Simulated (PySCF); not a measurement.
Choosing a molecule for a target property.

Each SMILES stands for a single optimised conformer of the isolated species, non-relativistic unless stated; the electronic structure was computed with PySCF and density fitting.

The conformers computed, where there is a choice (atom-mapped SMILES and torsion angles):
- `[N:1]#[C:2][c:3]1[cH:4][n:5][n:6]([CH2:7][CH:8]([F:9])[F:10])[cH:11]1`: N5–N6–C7–C8 -87°, N6–C7–C8–F9 -68°
- `[CH3:1][CH2:2][CH2:3][CH:4]([O:5][CH3:6])[O:7][CH3:8]`: C1–C2–C3–C4 180°, C2–C3–C4–O5 65°, C3–C4–O5–C6 175°, C3–C4–O7–C8 -75°
- `[CH3:1][C:2](=[S:3])[S:4][Si@@H:5]([Cl:6])[S:7][SiH3:8]`: C1–C2–S4–Si5 179°, C2–S4–Si5–Cl6 71°, S4–Si5–S7–Si8 -178°
- `[CH3:1][C@H:2]([OH:3])[C:4]#[N:5]`: H–O3–C2–C1 -61°
- `[CH3:1][CH2:2][CH2:3][P:4]([PH2:5])[c:6]1[cH:7][cH:8][cH:9][o:10]1`: C1–C2–C3–P4 -173°, C2–C3–P4–P5 -36°, C3–P4–C6–C7 68°, H–P5–P4–C3 -174°, H–P5–P4–C3 -82°

The conformers of `C[C@H](CO)CCCO` aren't listed.

Problem. Wanted: dipole moment below 1 D (PBE0/pcSseg-1) and smallest rotational constant below 0.8 GHz (GFN2-xTB), at GFN2-xTB geometries. Which candidate meets both?
A. `N#Cc1cnn(CC(F)F)c1`
B. `CC(=S)S[Si@@H](Cl)S[SiH3]`
C. `CCCC(OC)OC`
D. `C[C@H](O)C#N`
E. `CCCP(P)C1=CC=CO1`

Solution. B. Computed values:
```
                  species  dipole moment  smallest rotational constant
CC(=S)S[Si@@H](Cl)S[SiH3]         0.77 D                     0.359 GHz
         CCCP(P)C1=CC=CO1         1.28 D                     0.601 GHz
               CCCC(OC)OC         1.81 D                     0.975 GHz
             C[C@H](O)C#N         3.29 D                     3.055 GHz
       N#Cc1cnn(CC(F)F)c1         4.05 D                     0.486 GHz
```

Problem. Wanted: HOMO energy above -7.2 eV (PBE0/pcSseg-1) and HOMO–LUMO gap below 5 eV (PBE0/pcSseg-1), at GFN2-xTB geometries. Which candidate meets both?
A. `N#CC1=CN(CC(F)F)N=C1`
B. `C#C[Si@]1(C)C[C@H](C#CC)C1`
C. `O(C(CCC)OC)C`
D. `O[C@@H](C)C#N`
E. `CC(=S)S[Si@@H](Cl)S[SiH3]`
F. `C[C@H](CO)CCCO`
G. `CCCP(P)c1ccco1`

Solution. E. Computed values:
```csv
species,HOMO energy,HOMO–LUMO gap
O[C@@H](C)C#N,-8.90 eV,9.12 eV
N#CC1=CN(CC(F)F)N=C1,-7.92 eV,6.96 eV
C[C@H](CO)CCCO,-7.50 eV,8.61 eV
O(C(CCC)OC)C,-7.39 eV,8.79 eV
C#C[Si@]1(C)C[C@H](C#CC)C1,-6.93 eV,6.81 eV
CC(=S)S[Si@@H](Cl)S[SiH3],-6.77 eV,4.49 eV
CCCP(P)c1ccco1,-5.98 eV,5.89 eV
```

Cost: 7 timed runs behind this (PBE0/pcSseg-1 NMR shielding; inputs of 10 to 22 atoms) took 5.9 s to 2.8 min of wall time each (median 86 s), on one thread of Arm Neoverse N1 or Intel Xeon at 2.5 GHz (where recorded). Some hosts were shared with other jobs, which can slow a run.
